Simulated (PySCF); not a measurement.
Constitutional and geometric isomers with formula C3H6S. Isolated molecules, 0 K electronic values unless said otherwise. One relaxed conformer stands for each flexible species; it need not be the lowest. Strings in code marks are SMILES.

The four lowest singlet excitations (Tamm–Dancoff). Method: ωB97X-D3(BJ)/def2-TZVP // PBE0-D3(BJ)/def2-TZVP in PySCF 2.14.0. Excitations are Tamm–Dancoff values on a coarser integration grid. The basis has no diffuse functions, so Rydberg states are missing or too high.

| state | energy (eV) | wavelength (nm) | oscillator strength |
|---|---|---|---|
| S1 | 5.38 | 230 | 0.000 |
| S2 | 7.06 | 176 | 0.013 |
| S3 | 7.68 | 161 | 0.001 |
| S4 | 8.29 | 150 | 0.031 |

**Question.** Say which member gives these states.
(A) `SC1CC1` (H–S–C–C torsion 37°)
(B) `C/C=C/S` (C–C–S–H torsion 0°)
(C) `C/C=C\S` (C–C–S–H torsion 0°)
(D) `CCC=S` (C–C–C–S torsion 120°)

**Answer.** A, `SC1CC1` (H–S–C–C torsion 37°)
